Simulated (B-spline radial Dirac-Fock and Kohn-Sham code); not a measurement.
**Characteristic X-ray lines: Hs⁶³⁺**

System: the Hs⁶³⁺ ion in the configuration [Kr] 4d9 (predicted ground configuration).

Model: relaxed Dirac-Fock hole states (ΔSCF) with Breit and QED corrections and a finite nucleus. Program: a radial finite-basis atomic code. A line energy is the difference of two single-hole energies; the list is a selection of electric-dipole transitions between resolved j subshells. No correlation.

```csv
line,energy (eV),wavelength (Å)
K-N3,171796.0,0.072169
K-N2,171090.3,0.072467
K-M3,166465.1,0.074481
K-M2,164313.3,0.075456
K-L3,148055.5,0.083742
K-L2,139334.2,0.088983
L1-N3,33517.0,0.36991
L1-N2,32811.3,0.37787
L2-N1,31529.9,0.39323
L1-M3,28186.2,0.43988
L2-M4,27843.3,0.44529
L1-M2,26034.4,0.47623
L2-M1,24498.5,0.50609
L3-N1,22808.6,0.54359
L3-M4,19122.0,0.64838
L3-M1,15777.2,0.78584
M4-N2,3912.7,3.1688
```

Values without a named source are computed, but for edge energies of neutral atoms, which are taken from tables.
